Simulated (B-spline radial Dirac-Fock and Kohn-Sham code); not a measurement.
# Magnetic form factor of the 5f shell of Cm¹²⁺

System: curium as Cm¹²⁺, 1s2 2s2 2p6 3s2 3p6 3d10 4s2 4p6 4d10 4f14 5s2 5p6 5d10 5f2 6s2 6p2.

Level of theory: Dirac-Fock densities; a B-spline atomic structure program. ⟨j_K⟩ is the integral of the 5f radial density with the spherical Bessel function j_K(4πsr), s = sin θ/λ.

```tsv
s (Å⁻¹)	⟨j0⟩	⟨j2⟩	⟨j4⟩	⟨j6⟩
0	1.0000	0.0000	0.0000	0.0000
0.05	0.9808	0.0077	0.0000	0.0000
0.1	0.9251	0.0295	0.0003	0.0000
0.15	0.8387	0.0623	0.0016	0.0000
0.2	0.7301	0.1014	0.0047	0.0001
0.25	0.6090	0.1415	0.0104	0.0005
0.3	0.4853	0.1780	0.0191	0.0012
0.35	0.3673	0.2068	0.0308	0.0027
0.4	0.2615	0.2257	0.0448	0.0051
0.45	0.1720	0.2338	0.0602	0.0087
0.5	0.1004	0.2315	0.0759	0.0136
0.6	0.0095	0.2023	0.1033	0.0267
0.7	-0.0259	0.1545	0.1199	0.0424
0.8	-0.0271	0.1038	0.1233	0.0577
0.9	-0.0125	0.0604	0.1152	0.0696
1	0.0057	0.0284	0.0995	0.0766
1.1	0.0211	0.0080	0.0802	0.0783
1.2	0.0312	-0.0027	0.0606	0.0754
1.4	0.0366	-0.0055	0.0280	0.0606
1.6	0.0297	0.0022	0.0082	0.0416
```

Radial moments of the shell: ⟨r²⟩ = 1.053, ⟨r⁴⟩ = 1.713, ⟨r⁶⟩ = 3.976 in powers of bohr.

Values without a named source are computed, but for edge energies of neutral atoms, which are taken from tables.
